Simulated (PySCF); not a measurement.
## A small calculation by hand: entropy of an ideal gas

Al(Cl)2(OH)(NH3) (AlCl2H4NO), SMILES N.[OH][Al]([Cl])[Cl] (of its parts, which are bonded in the computed structure), neutral, multiplicity 1.

Geometry: r2SCAN-D4/def2-SVP. The structure was generated by enumeration; whether it is a known compound was not checked. Other conformers were not sampled.

r2SCAN-D4/def2-SVP (PySCF) gives the harmonic wavenumbers 123, 129, 135, 167, 193, 235, 259, 415, 503, 532, 605, 658, 682, 859, 1209, 1615, 1618, 3448, 3578, 3588, 3948 cm⁻¹ and the rotational temperatures 0.1179, 0.0803, 0.0667 K. The molar mass is 131.92 g/mol, the symmetry number 1, the spin multiplicity 1.

### Question
Work out the entropy at 298.15 K and 1 atm in the rigid-rotor, harmonic-oscillator model.

### Answer

Translation (Sackur–Tetrode at 1 atm): S = R[1.5 ln M + 2.5 ln T − 1.16487] = 169.6 J/(mol K).
Rotation: q = (√π/σ) T^1.5/√(θA θB θC) = 363000, S = R[ln q + 3/2] = 118.9 J/(mol K).
Vibration: with u = 1.4388 ν/T, each mode gives R[u/(e^u − 1) − ln(1 − e^−u)]:
| ν (cm⁻¹) | modes | u | S (J/(mol K)) |
|---|---|---|---|
| 123 | 1 | 0.59 | 12.77 |
| 129 | 1 | 0.62 | 12.39 |
| 135 | 1 | 0.65 | 12.02 |
| 167 | 1 | 0.81 | 10.33 |
| 193 | 1 | 0.93 | 9.20 |
| 235 | 1 | 1.13 | 7.70 |
| 259 | 1 | 1.25 | 6.98 |
| 415 | 1 | 2.00 | 3.80 |
| 503 | 1 | 2.43 | 2.72 |
| 532 | 1 | 2.57 | 2.44 |
| 605 | 1 | 2.92 | 1.85 |
| 658 | 1 | 3.18 | 1.51 |
| 682 | 1 | 3.29 | 1.37 |
| 859 | 1 | 4.15 | 0.69 |
| 1209 | 1 | 5.83 | 0.17 |
| 1615 | 1 | 7.79 | 0.03 |
| 1618 | 1 | 7.81 | 0.03 |
The stiffer modes add less than 0.005 each. Sum 86.0 J/(mol K).
Spin: R ln 1 = 0.0 J/(mol K).
Total 374.6 J/(mol K); the program's own thermochemistry gives 374.6. Translation makes up 45 % and vibration 23 %. Anharmonicity, hindered rotation and orbital degeneracy are left out.
